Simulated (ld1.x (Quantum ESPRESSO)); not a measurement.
astatine (At): variants of one ultrasoft potential

Base potential:

| Property | Result |
| --- | --- |
| Element | astatine |
| Generator | ld1.x (Quantum ESPRESSO) 7.5 |
| Type | ultrasoft |
| Functional | PBEsol |
| Relativity | fully relativistic |
| Frozen core | [Xe] 4f14 |
| Valence charge | 17 |
| Reference configuration | 5d10 6s2 6p4 (charge +1) |
| Partial waves | 6s (bound): rcut 1.40, rcutus 1.70 bohr; 6s channel at 0.5 Ry: rcut 1.40, rcutus 1.70 bohr; 6p (bound): rcut 1.85, rcutus 2.50 bohr; 6p channel at 0.1 Ry: rcut 1.85, rcutus 2.50 bohr; 5d (bound): rcut 1.75, rcutus 2.20 bohr; 5d channel at -1.4 Ry: rcut 1.75, rcutus 2.20 bohr; 5f channel at 0.5 Ry: rcut 1.55, rcutus 1.95 bohr |
| Local potential | all-electron potential smoothed inside 2.35 bohr (lloc = -2) |
| Core correction | a·sin(br)/r model core, default radius (core density twice the valence density) |
| Augmentation charge | built from norm-conserving waves at rcut, not smoothed further |

Open shells are filled in proportion to 2j + 1 (rel_dist='average').

All-electron outer shells of the reference configuration (PBEsol, scalar-relativistic, ld1.x):

```csv
shell,level (eV),outermost node (bohr),outermost maximum (bohr)
5p,-125.79,0.46,0.81
5d,-48.57,0.49,0.97
6s,-27.95,0.93,1.70
6p,-14.51,1.07,2.13
```

Cutoffs, loose and tight: the cutoffs (Ry, on a coarse ladder) from which the occupation-weighted sum of valence levels, in a spherical-Bessel basis at the reference potential, stays within 10 and 1 mRy of its value at 400 Ry. They do not see the model core or the augmentation charge, which bear on the density cutoff. Test errors are all-electron minus pseudo excitation energies from the reference, over the configurations 5d10 6s2 6p5; 5d10 6s2 6p3; 5d10 6s2 6p2; 5d10 6s1 6p6; 5d10 6s1 6p5; 5d9 6s2 6p6; 5d10 6s2 6p5.3. A dash means not determined; rows that change the core or the reference have their own tests. The largest error is taken over the tests solved by every variant that gives reliable tests at all: 5d10 6s1 6p5; 5d10 6s1 6p6; 5d10 6s2 6p2; 5d10 6s2 6p3; 5d10 6s2 6p5.

Cutoffs are not given where the Bessel-basis levels miss the radial ones by over 6 mRy, ghosts where they miss by over 20 mRy; a channel whose overlap is not positive is not tested.

The default core radius of the base comes out at 0.79 bohr.

```csv
change,outcome,"cutoff, loose","cutoff, tight",bound ghosts,largest test error (meV)
base,generated,–,–,not determined,-27
"augmentation PSQ, inside the norm-conserving radii",generated,25 Ry,50 Ry,none,-14
"wave 5f channel at 0.5 Ry: rcut 1.55, rcutus 1.95 bohr becomes 5f channel at 0.5 Ry: rcut 1.55, rcutus 1.68 bohr",generated,–,–,not determined,-27
core correction a·sin(br)/r model core inside 1.22 bohr,generated,–,–,not determined,-26
"wave 5d channel at -1.4 Ry: rcut 1.75, rcutus 2.20 bohr becomes 5d channel at -3.36 Ry: rcut 1.75, rcutus 2.20 bohr",generated,25 Ry,45 Ry,none,-11
"waves 6s (bound): rcut 1.00, rcutus 1.06 bohr; 6s channel at 0.5 Ry: rcut 1.00, rcutus 1.06 bohr",failed: chargeps: negative rho,–,–,–,–
reference 5d10 6s1.75 6p5.25,generated,–,–,not determined,-60
type RRKJ; waves now 6p (bound): rc 2.50 bohr; 5d (bound): rc 2.20 bohr; 5f channel at 0.5 Ry: rc 1.95 bohr; 6s (bound): rc 1.70 bohr; local potential the s channel,failed: compute_phi: phi has nodes before r_c,–,–,–,–
"waves 6p (bound): rcut 1.85, rcutus 3.50 bohr; 6p channel at 0.1 Ry: rcut 1.85, rcutus 3.50 bohr",generated,–,–,not determined,-25
"waves 5d (bound): rcut 1.58, rcutus 1.68 bohr; 5d channel at -1.4 Ry: rcut 1.58, rcutus 1.68 bohr",generated,–,–,not determined,-17
local potential all-electron potential smoothed inside 1.34 bohr (lloc = -2),failed: chargeps: negative rho,–,–,–,–
```

Run times: 11 timed runs behind this (3 unconverged or failed) lasted 0.13 to 3.6 s of wall time each (median 2.3 s), on one thread (processor not recorded).
